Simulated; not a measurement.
`[CH3][Ga]([SiH3])[Cl]` → Cl• + `[CH3][Ga][SiH3]`•  (homolysis of the Cl–Ga bond)

Gas-phase electronic energies from the program, PBE0-D4/def2-TZVP geometries. CCSD(T)/CBS adds triple-zeta CCSD(T) − MP2 to the extrapolated MP2 energy (def2 sets, frozen cores). This one scheme is used for every species, atoms too. Functionals use def2-TZVPP. HSE06 is defined as in plane-wave codes. Open shells (•) are unrestricted, without spin–orbit coupling. Spin–orbit coupling would lower the free atoms: a little for Cl. For Ga outer-core shells are correlated without core-valence functions, so the limit isn't a true one: a few kJ/mol of doubt a bond, and 10 to 20 or more in all where bonds break to atoms. Scalar relativity is left out up to krypton.

Problem. What is ΔE at CCSD(T)/CBS? (An estimate is asked.)

Solution. The calculation gave: +467.8 kJ/mol.

Problem. What do these levels give: PBE-D4, HSE06, LC-ωPBE, RPA@PBE/def2-TZVPP, MP2/def2-SVP, CCSD(T)/def2-TZVPP? (An estimate is asked.)

Solution. The calculation gave: PBE-D4 454.3, HSE06 447.8, LC-ωPBE 448.3, RPA@PBE/def2-TZVPP 412.0, MP2/def2-SVP 447.3, CCSD(T)/def2-TZVPP 449.7 kJ/mol.

Largest T1 diagnostic among the species: 0.014.

At CCSD(T), def2-SVP lies −36.6 kJ/mol from the extrapolated value and def2-TZVPP −18.0 kJ/mol: correlation converges slowly with the basis, and small sets miss more of it in the bonded molecule than in its fragments. Leaving LDA and LC-ωPBE aside and taking each functional with its dispersion term where it has one, the values, not all of them listed here, spread over 29.7 kJ/mol, from BLYP-D4 to B97M-V. LDA lies +61.3 kJ/mol from PBE without D4, its usual overbinding. The D4 term adds +10.7 kJ/mol with B3LYP and +5.9 kJ/mol with PBE0; it sums over pairs of atoms, weighted by their polarisabilities, and B3LYP, whose exchange is more repulsive, gets the larger term.

B3LYP here is the variant with VWN-RPA as its local correlation; programs differ in this.

Wall-clock times of runs on species here (9 to 10 atoms): BLYP-D4/def2-TZVPP single point (2 runs), 1.6 to 2.4 s each; PBE-D4/def2-TZVPP single point (2 runs), 1.9 to 2.6 s each; PBE0-D4/def2-TZVPP single point (2 runs), 2.9 to 3.6 s each; B97M-V/def2-TZVPP single point (2 runs), 6 to 7.5 s each; PBE0-D4/def2-TZVP relaxation (2 runs), 15 to 47 s each; PBE0-D4/def2-TZVP vibrational analysis (2 runs), 99 s to 1.7 min each. They ran on 4 threads of Intel Xeon Platinum 8175M or Intel Xeon Platinum 8581C. The hosts were shared with other jobs. The program was a development build.
